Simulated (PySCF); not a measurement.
Identify the unknown among the candidates.

All candidates are C2H12O2SSi3.

| technique | computed result |
| --- | --- |
| NMR, other nuclei | isotropic shieldings of nuclei other than C and H, by class: 325 (1 O), 346 (1 O), 349 (1 Si), 380 (1 Si), 391 (1 Si), 695 (1 S) ppm [GIAO PBE0/pcSseg-1] |
| Rotational structure | rotational constants A, B, C: 1.489, 0.545, 0.429 GHz [GFN2-xTB] |
| 13C NMR | chemical shifts (computed TMS as zero) by class: 54.5 (1 C), 9.2 (1 C) ppm [GIAO PBE0/pcSseg-1] |
| 1H NMR | chemical shifts (computed TMS as zero) by class: 6.26 (1 H), 5.47 (1 H), 5.41 (1 H), 4.96 (3 H), 3.68 (3 H), 2.11 (3 H) ppm [GIAO PBE0/pcSseg-1] |
| Dipole | 1.05 D [PBE0/pcSseg-1] |

The electronic properties come from PySCF, for the isolated species, density fitting. Levels stand in brackets. Geometry: GFN2-xTB, one conformer, isolated molecule. NMR classes are plain means over equivalent atoms (diastereotopic ones count apart unless rotation or inversion swaps them), as if these changed places fast.

Question: Which candidate is it?
A. `C[SiH2]CS[Si@H](O)O[SiH3]`
B. `CCO[Si@H](O)[SiH2][SiH2]S`
C. `CS(=O)(=O)C([SiH3])([SiH3])[SiH3]`
D. `CO[Si@@H]([SiH2]O[SiH3])SC`

Answer: D. It is `CO[Si@@H]([SiH2]O[SiH3])SC`. Numbering: `[CH3:1][O:2][Si@@H:3]([SiH2:4][O:5][SiH3:6])[S:7][CH3:8]`. Its formula, C2H12O2SSi3, gives 0 degrees of unsaturation, so no ring and no π bond. 2 carbons fall into 2 classes; from least to most shielded: methoxy carbon [C1] (54.5 ppm), S-methyl carbon [C8] (9.2 ppm). Hydrogen classes from least to most shielded: 1 H on an oxygen-bound silicon, Si3 (6.26 ppm), 1 H on an oxygen-bound silicon, Si4 (5.47 ppm), 1 H on an oxygen-bound silicon, Si4 (5.41 ppm), 3 H on an oxygen-bound silicon, Si6 (4.96 ppm), 3 H on a methoxy carbon, C1 (3.68 ppm), 3 H on an S-methyl carbon, C8 (2.11 ppm). The other shieldings belong to: 325 ppm, silyl ether oxygen [O2]; 346 ppm, siloxane oxygen [O5]; 349 ppm, oxygen-bound silicon [Si3]; 380 ppm, oxygen-bound silicon [Si4]; 391 ppm, oxygen-bound silicon [Si6]; 695 ppm, sulfur bonded to C and Si [S7]. The optimised geometry has point group C1 and is an asymmetric top.

The others, at the same levels:
- `CCO[Si@H](O)[SiH2][SiH2]S` fails: its computed 13C shifts are 62.0 (1 C), 20.5 (1 C) ppm, 1H shifts are 5.78 (1 H), 5.05 (1 H), 4.74 (1 H), 4.43 (1 H), 3.95 (1 H), 3.66 (1 H), 3.42 (1 H), 3.23 (1 H), 1.38 (3 H), -0.43 (1 H) ppm and rotational constant A is 1.917 GHz (against 1.489 GHz).
- `C[SiH2]CS[Si@H](O)O[SiH3]` fails: its computed 13C shifts are 11.8 (1 C), -9.0 (1 C) ppm, 1H shifts are 5.24 (3 H), 5.07 (1 H), 4.31 (1 H), 4.16 (1 H), 2.42 (1 H), 2.01 (1 H), 1.73 (1 H), 0.37 (3 H) ppm and rotational constant A is 1.288 GHz (against 1.489 GHz).
- `CS(=O)(=O)C([SiH3])([SiH3])[SiH3]` fails: its computed 13C shifts are 46.1 (1 C), 36.2 (1 C) ppm, 1H shifts are 4.15 (9 H), 2.82 (3 H) ppm and rotational constant A is 1.123 GHz (against 1.489 GHz).

Each candidate is one conformer, not necessarily the lowest. Dipoles, sizes and rotational constants follow the conformer. The torsions of the flexible species, by atom-mapped SMILES:
- `[CH3:1][O:2][Si@@H:3]([SiH2:4][O:5][SiH3:6])[S:7][CH3:8]`: C1–O2–Si3–Si4 -168°, O2–Si3–Si4–O5 -163°, Si3–Si4–O5–Si6 155°, O2–Si3–S7–C8 -164°
- `[CH3:1][S:2](=[O:3])(=[O:4])[C:5]([SiH3:6])([SiH3:7])[SiH3:8]`: C1–S2–C5–Si6 158°

The conformers of `CCO[Si@H](O)[SiH2][SiH2]S` and `C[SiH2]CS[Si@H](O)O[SiH3]` aren't listed.

Cost: 4 timed runs behind this (PBE0/pcSseg-1 NMR shielding; inputs of 20 atoms) needed 42 to 82 s of wall time each, on one thread of various Arm Neoverse processors (where recorded). Some hosts were shared, so the times are rough.
